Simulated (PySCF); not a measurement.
**Spinor energies of Es⁷²⁺ (einsteinium, charge +72)**

Start: [Ar] 3d9; 3d3/2 filled at m_j = -3/2, -1/2, +1/2, +3/2; 3d5/2 filled at m_j = -3/2, -1/2, +1/2, +3/2, +5/2. Calculated with PySCF 2.14 in an uncontracted even-tempered set (15 s from 27 bohr⁻², ratio 2.8; 13 p from 35 bohr⁻², ratio 2.8; 8 d from 35 bohr⁻², ratio 2.8; 3 f from 120 bohr⁻², ratio 3): generalised Hartree-Fock with the X2C-1e Hamiltonian and a Gaussian nucleus; one run each with spin-orbit coupling (SO) switched off, then screened by Boettger's factors.

```
spinor shell  electrons  ε, spin-free (eV)  ε, screened SO (eV)  weight of nominal j (screened SO)  rms radius, screened SO (bohr)
       1s1/2          2          -144533.3            -144410.6                              1.000                          0.0136
       2s1/2          2           -32052.0             -32013.5                              1.000                          0.0550
       2p1/2          2           -26945.5             -31132.3                              1.000                          0.0457
       2p3/2          4           -26945.5             -25547.8                              1.000                          0.0561
       3s1/2          2           -11772.3             -11761.4                              1.000                           0.138
       3p1/2          2           -10332.6             -11381.7                              1.000                           0.131
       3p3/2          4           -10332.6              -9969.9                              1.000                           0.150
       3d3/2          4            -9267.1              -9432.3                              1.000                           0.128
       3d5/2          5            -9267.1              -9153.8                              1.000                           0.133
```

```json
{"quantity": "E (hartree)", "spin-free": "-28631.50585", "screened SO": "-28771.64137"}
{"quantity": "M_J", "spin-free": "5/2", "screened SO": "5/2"}
{"quantity": "⟨J²⟩", "spin-free": "8.750", "screened SO": "8.750"}
{"quantity": "⟨L²⟩", "spin-free": "6.000", "screened SO": "6.242"}
{"quantity": "⟨S²⟩", "spin-free": "0.750", "screened SO": "0.992"}
```

Each row is a mean over spinors that exchange with the open shell spreads, by up to 37.748 eV (3p3/2).

Breit and QED terms are absent; they matter most for the inner s and p1/2 levels.

Densities and radii are taken from the X2C orbitals without a picture-change correction, which distorts them close to the nucleus.

Without spin-orbit coupling the j labels of p, d and f shells carry no meaning; the spin-free column gives the mean over the occupied spinors of each nl shell.

Time and hardware: two timed runs behind this took 5.5 s of wall time each, on one thread of Arm Neoverse V2. The hosts were shared with other jobs. Work shared with other runs, such as the integrals, isn't counted.
